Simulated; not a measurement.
Species: Ta. Configuration: [Xe] 4f14 5d3 6s1 7s1 (not the ground configuration).

Calculated with a radial shooting solver on a logarithmic mesh with Libxc functionals: Dirac Kohn-Sham, AM05, spin-unpolarised, spherical densities, finite nucleus; open shells fill j = l - 1/2 first; Fermi nuclear charge, rms radius 5.3507 fm.

Energy parts (hartree):
part                       energy
total                 -15614.5292
kinetic                17516.9786
electron-nucleus      -38937.0218
Hartree                 6113.7511
exchange-correlation    -308.2370

Orbitals (lengths in bohr, moments of r in powers of bohr; <r^-3> diverges for s and p1/2; r(max) is where P^2 peaks):
orbital  occ.  eigenvalue (hartree)      <r^2>   r(max)  <r^-3>
1s1/2       2             -2469.700  0.0004794  0.01168       -
2s1/2       2             -424.2162   0.007326  0.06710       -
2p1/2       2             -405.5914   0.005237  0.04994       -
2p3/2       4             -358.9752   0.006440  0.05667   15560
3s1/2       2             -97.25354    0.04794   0.1891       -
3p1/2       2             -88.94758    0.04402   0.1771       -
3p3/2       4             -78.91394    0.05066   0.1910    3498
3d3/2       4             -64.83089    0.03935   0.1496   603.9
3d5/2       6             -62.64331    0.04117   0.1535   516.0
4s1/2       2             -19.90225     0.2381   0.4295       -
4p1/2       2             -16.47650     0.2460   0.4294       -
4p3/2       4             -14.15929     0.2822   0.4589   807.4
4d3/2       4              -8.51683     0.3098   0.4564   121.6
4d5/2       6              -8.09098     0.3237   0.4658   101.7
5s1/2       2              -2.80262      1.366   0.9895       -
5p1/2       2              -1.80865      1.692    1.066       -
5p3/2       4              -1.48570      2.006    1.152   110.1
4f5/2       6              -1.07307     0.5119   0.4381   17.79
4f7/2       8              -1.00014     0.5313   0.4432   16.93
6s1/2       1              -0.29964      10.90    2.678       -
5d3/2       3              -0.26773      5.197    1.547   6.927
5d5/2       0              -0.24447      5.628    1.599   5.544
7s1/2       1              -0.05271      87.14    8.195       -

The highest occupied level is 7s1/2 at -1.434 eV. The configuration is held as typed, so some empty levels lie below it. The electron density at the nucleus is 1.309e+06 e/bohr^3. Summed over all electrons, <r^2> = 141.2 bohr^2, which gives a Langevin (diamagnetic) susceptibility term of -112 x 10^-6 cm^3/mol. The density falls to 0.001 e/bohr^3 at r = 4.40 bohr.

Timing: the run behind this took 0.22 s of wall time on one thread (processor not recorded).
